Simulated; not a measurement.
Rn IV, configuration [Xe] 4f14 5d9.5 6s2 6p3.5 (fractional occupations, a model configuration).

Calculated with a radial shooting solver on a logarithmic mesh with Libxc functionals: Dirac Kohn-Sham, LDA (Slater exchange, VWN5 correlation), spin-unpolarised, spherical densities, finite nucleus; open shells fill j = l - 1/2 first; Fermi nuclear charge, rms radius 5.6915 fm.

Energy parts (eV):
| part | energy |
|---|---|
| total | -642101.83 |
| kinetic | 760408.47 |
| electron-nucleus | -1633204.14 |
| Hartree | 241869.28 |
| exchange-correlation | -11175.44 |

Orbitals (lengths in bohr, moments of r in powers of bohr; r(max) is where P^2 peaks; r(90%) holds 90 % of the orbital's charge):
\begin{tabular}{lrrrrrr}
orbital & occ. & eigenvalue (eV) & r(max) & <r^4> & <r> & r(90%) \\ \hline
1s1/2 & 2 & -98315.25 & 0.009134 & 2.793e-07 & 0.01506 & 0.0277 \\
2s1/2 & 2 & -17917.23 & 0.05370 & 0.00003916 & 0.06257 & 0.0985 \\
2p1/2 & 2 & -17255.23 & 0.03890 & 0.00002277 & 0.05104 & 0.0858 \\
2p3/2 & 4 & -14507.67 & 0.04709 & 0.00003894 & 0.06046 & 0.0982 \\
3s1/2 & 2 & -4419.304 & 0.1512 & 0.001404 & 0.1627 & 0.240 \\
3p1/2 & 2 & -4115.833 & 0.1404 & 0.001203 & 0.1533 & 0.231 \\
3p3/2 & 4 & -3494.529 & 0.1569 & 0.001782 & 0.1704 & 0.255 \\
3d3/2 & 4 & -2996.128 & 0.1212 & 0.001150 & 0.1475 & 0.229 \\
3d5/2 & 6 & -2865.921 & 0.1257 & 0.001291 & 0.1527 & 0.236 \\
4s1/2 & 2 & -1078.684 & 0.3382 & 0.02978 & 0.3568 & 0.512 \\
4p1/2 & 2 & -944.5069 & 0.3347 & 0.03087 & 0.3564 & 0.517 \\
4p3/2 & 4 & -788.0523 & 0.3676 & 0.04468 & 0.3918 & 0.567 \\
4d3/2 & 4 & -569.4218 & 0.3570 & 0.04936 & 0.3925 & 0.584 \\
4d5/2 & 6 & -540.2587 & 0.3668 & 0.05490 & 0.4035 & 0.599 \\
4f5/2 & 6 & -254.5231 & 0.3181 & 0.06991 & 0.4042 & 0.635 \\
4f7/2 & 8 & -247.4715 & 0.3225 & 0.07384 & 0.4100 & 0.643 \\
5s1/2 & 2 & -234.7646 & 0.7199 & 0.6183 & 0.7680 & 1.09 \\
5p1/2 & 2 & -185.8056 & 0.7474 & 0.7846 & 0.8087 & 1.16 \\
5p3/2 & 4 & -152.6235 & 0.8214 & 1.165 & 0.8923 & 1.28 \\
5d3/2 & 4 & -81.9462 & 0.9172 & 2.432 & 1.045 & 1.54 \\
5d5/2 & 5.5 & -77.3832 & 0.9440 & 2.759 & 1.078 & 1.59 \\
6s1/2 & 2 & -51.9166 & 1.607 & 17.15 & 1.762 & 2.51 \\
6p1/2 & 2 & -39.0532 & 1.785 & 28.50 & 1.988 & 2.85 \\
6p3/2 & 1.5 & -34.0135 & 1.981 & 42.19 & 2.198 & 3.14 \\
\end{tabular}

The highest occupied level is 6p3/2 at -34.014 eV. Summed over all electrons, <r^2> = 48.95 bohr^2, which gives a Langevin (diamagnetic) susceptibility term of -38.8 x 10^-6 cm^3/mol. The density falls to 0.001 e/bohr^3 at r = 3.75 bohr. The electron density at the nucleus is 3.744e+06 e/bohr^3.

Time and hardware: the calculation behind this took 0.18 s (wall time) on one thread (processor not recorded).
